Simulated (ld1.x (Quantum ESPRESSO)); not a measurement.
**LDA (PZ) PAW dataset for uranium (U), fully relativistic all-electron reference.**

U, PAW, made with ld1.x (Quantum ESPRESSO) 7.5 (LDA (PZ), fully relativistic). Core [Xe] 4f14 5d10, reference 5f3 6s2 6p6 6d1 7s2 7p0. Waves: 6s (bound): rcut 2.20, rcutus 2.50 bohr; 7s (bound): rcut 2.20, rcutus 2.50 bohr; 6p (bound): rcut 2.40, rcutus 3.20 bohr; 7p (bound, empty): rcut 2.40, rcutus 3.20 bohr; 6d (bound): rcut 2.45, rcutus 2.90 bohr; 6d channel at 1.8 Ry: rcut 2.45, rcutus 2.90 bohr; 5f (bound): rcut 1.20, rcutus 1.30 bohr; 5f channel at 0.15 Ry: rcut 1.20, rcutus 1.30 bohr. Local part: all-electron potential smoothed inside 3.00 bohr (lloc = -1). Core correction: Bessel-smoothed model core inside 0.95 bohr. Augmentation charge: BESSEL, radius 1.05 bohr.

Open shells are filled in proportion to 2j + 1 (rel_dist='average').

All-electron outer shells of the reference configuration (LDA (PZ), scalar-relativistic, ld1.x):

| shell | level (eV) | outermost node (bohr) | outermost maximum (bohr) |
| --- | --- | --- | --- |
| 5p | -207.17 | 0.41 | 0.71 |
| 5d | -99.00 | 0.43 | 0.80 |
| 6s | -48.09 | 0.78 | 1.35 |
| 6p | -23.37 | 0.89 | 1.61 |
| 7s | -4.40 | 1.75 | 3.46 |
| 5f | -3.48 | 0.44 | 1.07 |
| 6d | -2.47 | 1.07 | 2.41 |
| 7p | -1.22 | 2.22 | 4.97 |

Question: Is a potential produced?

Answer: No. ld1.x (Quantum ESPRESSO) 7.5 stopped with "compute_chi: n is too large": near the origin the numerical χ = (ε − T − V_loc)φ did not join its small-r series within 0.05 bohr.

Cost: the run behind this lasted 0.2 s of wall time on one thread (processor not recorded).
